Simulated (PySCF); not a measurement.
An unknown is described by computed data only.

Elements present: C, F, H, N and Si. Monoisotopic mass: 119.0567 u.

| Item | Value |
| --- | --- |
| 1H NMR | chemical shifts (computed TMS as zero) by class: 4.84 (1 H), 4.74 (3 H), 3.24 (1 H), 2.72 (2 H), 2.45 (2 H), 0.47 (1 H) ppm [GIAO PBE0/pcSseg-1] |
| Dipole | 2.36 D [PBE0/def2-SVPD] |
| Polarisability | 79.6 au [PBE0/def2-SVPD] |
| Rotational structure | rotational constants A, B, C: 3.923, 1.264, 1.137 GHz [GFN2-xTB] |
| Triplet | lowest triplet excitation (Tamm–Dancoff): 5.52 eV [TDA PBE0/def2-SVPD] |
| UV, first state | lowest singlet excitation: 5.77 eV (215 nm, f = 0.007) [TDDFT PBE0/def2-SVPD] |
| UV, strongest line | among the 6 lowest singlet transitions: S6 at 7.20 eV (172 nm, f = 0.034) [TDDFT PBE0/def2-SVPD] |
| NMR, other nuclei | isotropic shieldings of nuclei other than C and H, by class: 238 (1 N), 360 (1 F), 418 (1 Si) ppm [GIAO PBE0/pcSseg-1] |
| 13C NMR | chemical shifts (computed TMS as zero) by class: 83.0 (1 C), 41.6 (1 C), 40.9 (2 C) ppm [GIAO PBE0/pcSseg-1] |

Gas-phase values; electronic properties from PySCF, density fitting. Levels stand in brackets. The structure is a single GFN2-xTB conformer in the gas phase; no vibrational or solvent corrections. Each NMR value is the plain mean over a class of atoms that symmetry, rotation or inversion makes alike.

Task: Which formula fits the mass and the elements?

Result: C4H10FNSi (calculated 119.0567). No other formula that holds each of these elements comes within 0.0003 u with a fitting electron parity and a possible valence count.

Task: What is the compound? Reason from the data.

Result: Numbering: `[F:1][C@H:2]1[CH2:3][C@@H:4]([NH:5][SiH3:6])[CH2:7]1`. Its formula, C4H10FNSi, gives 1 degree of unsaturation: 1 ring and 0 π bonds in the structure found. 4 carbons fall into 3 classes; from least to most shielded: sp3 C–F carbon [C2] (83.0 ppm), ring sp3 carbon bound to nitrogen [C4] (41.6 ppm), four-membered-ring carbon [C3/C7] (40.9 ppm, 2 C, up to 6.3 ppm apart in this geometry). Hydrogen classes from least to most shielded: 1 H on an sp3 C–F carbon, C2 (4.84 ppm), 3 H on an SiH3 silicon, Si6 (4.74 ppm, a mean of values up to 0.6 ppm apart in this geometry), 1 H on an sp3 carbon bound to nitrogen, C4 (3.24 ppm), 2 H on 2 four-membered-ring carbons, C3/C7 (2.72 ppm), 2 H on 2 four-membered-ring carbons, C3/C7 (2.45 ppm), 1 H on a silicon-bound nitrogen, N5 (0.47 ppm). The other shieldings belong to: 238 ppm, silicon-bound nitrogen [N5]; 360 ppm, alkyl fluorine [F1]; 418 ppm, SiH3 silicon [Si6]. The optimised geometry has point group C1 and is an asymmetric top. Structure: `F[C@H]1C[C@@H](N[SiH3])C1`. Computed isomers that give other values at the same levels: `C[C@@]1(F)CCN[SiH2]1` (13C chemical shifts (computed TMS as zero) by class: 99.9 (1 C), 49.4 (1 C), 45.3 (1 C), 26.4 (1 C) ppm); `C=N[SiH2][C@@H](F)CC` (13C chemical shifts (computed TMS as zero) by class: 175.4 (1 C), 94.7 (1 C), 29.9 (1 C), 10.9 (1 C) ppm); `C[C@@H]1C[Si@@H](CF)N1` (13C chemical shifts (computed TMS as zero) by class: 84.8 (1 C), 55.8 (1 C), 30.9 (1 C), 20.8 (1 C) ppm). The assignments are read from this structure; whether some other isomer fits the data as well wasn't checked.

Shape of the structure used: `[F:1][C@H:2]1[CH2:3][C@@H:4]([NH:5][SiH3:6])[CH2:7]1`: C3–C4–N5–Si6 34°.

Wall times with 17 atoms in the input: TDDFT PBE0/def2-SVPD, 43 s; PBE0/pcSseg-1 NMR shielding (4 runs), 28 s to 2.2 min each. They ran on one thread of Arm Neoverse V2 or Intel Xeon at 2.5 GHz (where recorded). The times give a sense of scale, and aren't a controlled comparison. Some hosts were shared, so the times are rough.
